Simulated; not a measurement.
Start from `CO[SiH2]OC(C)=O` and change one atom or group to get `CO[SiH2]OC`.

PBE0-D4/def2-TZVP geometries, multiplicity 1. Each molecule was computed in one conformer, which needn't be the lowest.

```json
{"property": "HOMO energy (ωB97M-V/def2-TZVPP) / eV", "`CO[SiH2]OC(C)=O`": "-10.57"}
{"property": "HOMO energy (B3LYP/def2-TZVPP) / eV", "`CO[SiH2]OC(C)=O`": "-7.88"}
{"property": "HOMO–LUMO gap (B3LYP/def2-TZVPP) / eV", "`CO[SiH2]OC(C)=O`": "7.61"}
{"property": "LUMO energy (PBE/def2-TZVPP) / eV", "`CO[SiH2]OC(C)=O`": "-1.13"}
{"property": "HOMO–LUMO gap (PBE/def2-TZVPP) / eV", "`CO[SiH2]OC(C)=O`": "5.34"}
{"property": "LUMO energy (PBE0/def2-TZVPP) / eV", "`CO[SiH2]OC(C)=O`": "0.02"}
```

Give the same properties after the change, and the shifts. (An estimate is asked.)

The program gave:
```json
{"property": "HOMO energy (ωB97M-V/def2-TZVPP) / eV", "`CO[SiH2]OC`": "-10.67", "shift": "-0.10"}
{"property": "HOMO energy (B3LYP/def2-TZVPP) / eV", "`CO[SiH2]OC`": "-8.01", "shift": "-0.13"}
{"property": "HOMO–LUMO gap (B3LYP/def2-TZVPP) / eV", "`CO[SiH2]OC`": "8.66", "shift": "1.05"}
{"property": "LUMO energy (PBE/def2-TZVPP) / eV", "`CO[SiH2]OC`": "0.07", "shift": "1.20"}
{"property": "HOMO–LUMO gap (PBE/def2-TZVPP) / eV", "`CO[SiH2]OC`": "6.75", "shift": "1.41"}
{"property": "LUMO energy (PBE0/def2-TZVPP) / eV", "`CO[SiH2]OC`": "0.93", "shift": "0.91"}
```

With PBE0 the HOMO falls by 0.12 eV and the LUMO rises by 0.91 eV, so the gap widens by about 1.03 eV. PBE moves the HOMO by -0.21 eV and ωB97M-V by -0.10 eV.

B3LYP here is the variant with VWN-RPA as its local correlation; programs differ in this.

Positive LUMOs are unbound, so they and the gaps depend on the basis.

Wall times of runs on species here (13 to 15 atoms): PBE0-D4/def2-TZVPP single point (2 runs), 2 to 3.3 s each on 2 to 4 threads, plus one NVIDIA H100 GPU for one of the runs; PBE0-D4/def2-TZVP vibrational analysis, 3.4 min on 4 threads. They ran on AMD EPYC 7R13 or Intel Xeon Platinum 8259CL. The hosts and some GPUs were shared, so the times are rough. The program was a development build.
